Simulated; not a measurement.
A set of 12 reactions (redistribution), with CCSD(T)/CBS values in kJ/mol:

```csv
reaction,ΔE
`[SH][GaH][Cl]` + `CC(C)[O][Zn][Cl]` → `CC(C)[O][GaH][Cl]` + `[SH][Zn][Cl]`,-31.3
`[NH2][Hf]([NH2])([NH2])[F]` + `FB1N=CS1` → `[NH2][Hf]([NH2])([F])[F]` + `NB1N=CS1`,-107.3
`[SiH3][CH2][AlH][Br]` + `BB(C)OC` → `C[O][AlH][Br]` + `BB(C)C[SiH3]`,-9.1
`C[NH][GeH]([F])[Cl]` + `[NH2][SnH2][OH]` → `[NH2][GeH]([F])[Cl]` + `C[NH][SnH2][OH]`,-3.8
`[CH3][SbH][CH2]O` + `NB1C=N1` → `[NH2][SbH][CH2]O` + `CB1C=N1`,77.2
`CO[Si]F` + `[CH3][SnH]([OH])[F]` → `CO[Si]C` + `[OH][SnH]([F])[F]`,138.2
`[CH3][AlH][SiH2][SnH3]` + `O[SiH2][S][GeH3]` → `[CH3][AlH][S][GeH3]` + `O[SiH2][SiH2][SnH3]`,-44.1
`BC(B)[SiH3]` + `CB(O)CO` → `BCB(C)O` + `BC(O)[SiH3]`,27.0
`NCBBr` + `ClB[TeH]` → `NCB[TeH]` + `ClBBr`,4.5
`C[BH][Al]([OH])[F]` + `S[S][GeH3]` → `CB[S][GeH3]` + `[OH][Al]([F])[SH]`,-274.1
`F[SiH]1[AlH][SiH2]1` + `NC[SiH2]F` → `N[Si@@H]1[AlH][Si@H]1F` + `C[SiH2]F`,-135.0
`N#[C][In]([F])[Cl]` + `BN([SiH3])[SiH3]` → `[F][In]([Cl])[N]([SiH3])[SiH3]` + `BC#N`,68.0
```

Program: an electronic-structure code. Geometries: PBE0-D4/def2-TZVP. ΔE: electronic, gas phase. CBS: MP2 limit from def2 TZ/QZ plus the TZ coupled-cluster correction, frozen cores. This one scheme is used for every species. DFT in def2-TZVPP. B3LYP here is the variant with VWN-RPA as its local correlation; programs differ in this. Elements past krypton have def2 core potentials. For Br, Ga, Ge, Hf, In, Sb, Sn, Te outer-core shells are correlated without core-valence functions, which leaves a few kJ/mol of doubt a bond. Scalar relativity is left out up to krypton. Each species was taken in one conformer, which may not be the lowest. Close contacts that the SMILES don't draw, and that count in the energies: H···Al 1.93 Å in `F[SiH]1[AlH][SiH2]1`; H···Al 1.91 Å in `N[Si@@H]1[AlH][Si@H]1F`.

Give the mean, mean absolute and largest difference (level minus CCSD(T)/CBS, kJ/mol) for: PBE-D4, r2SCAN-D4, PBE0-D4, B3LYP-D4, ωB97X-V, ωB97M-V, B2PLYP, PBE0, B3LYP, MP2/def2-TZVPP, CCSD(T)/def2-TZVPP, MP2/def2-QZVPP, SCS-MP2/def2-QZVPP, HF/CBS(def2). (Best estimate.)

Computed: 
```tsv
level	mean	mean absolute	largest
PBE-D4	0.5	5.7	15.6
r2SCAN-D4	-1.9	4.2	-8.7
PBE0-D4	0.8	3.7	8.0
B3LYP-D4	-0.4	3.8	10.6
ωB97X-V	0.4	3.4	9.5
ωB97M-V	0.8	2.5	12.9
B2PLYP	0.0	2.3	7.2
PBE0	1.6	4.4	10.6
B3LYP	1.0	3.9	11.6
MP2/def2-TZVPP	-0.8	3.7	-17.2
CCSD(T)/def2-TZVPP	1.2	2.2	9.5
MP2/def2-QZVPP	-1.6	3.1	-13.9
SCS-MP2/def2-QZVPP	-0.7	1.7	-5.4
HF/CBS(def2)	0.7	3.8	11.9
```

The largest T1 diagnostic in the set is 0.016, for `N[Si@@H]1[AlH][Si@H]1F` (customary mark 0.02).

CCSD(T)/CBS is a level of theory with its own doubt, and the functionals carry their triple-zeta basis error, so these figures describe this set and don't rank the functionals.

Wall times of runs on species here (4 to 15 atoms): PBE-D4/def2-TZVPP single point (48 runs), 0.75 to 10 s each on 2 to 4 threads, plus one NVIDIA H100 GPU for 3 of the runs; wB97X-V/def2-TZVPP single point (48 runs), 2.3 to 21 s each on 2 to 4 threads, plus one NVIDIA H100 GPU for 3 of the runs; CCSD(T)/def2-QZVPP single point (2 runs), 6.5 to 22 s each on 2 threads, plus one NVIDIA H100 GPU for one of the runs; PBE0-D4/def2-TZVP vibrational analysis (35 runs), 11 s to 5.4 min each on 2 to 4 threads, plus one NVIDIA H100 GPU for 3 of the runs. They ran on various AMD EPYC, Arm Neoverse and Intel Xeon processors (where recorded). Some hosts and some GPUs were shared with other jobs. The program was a development build.
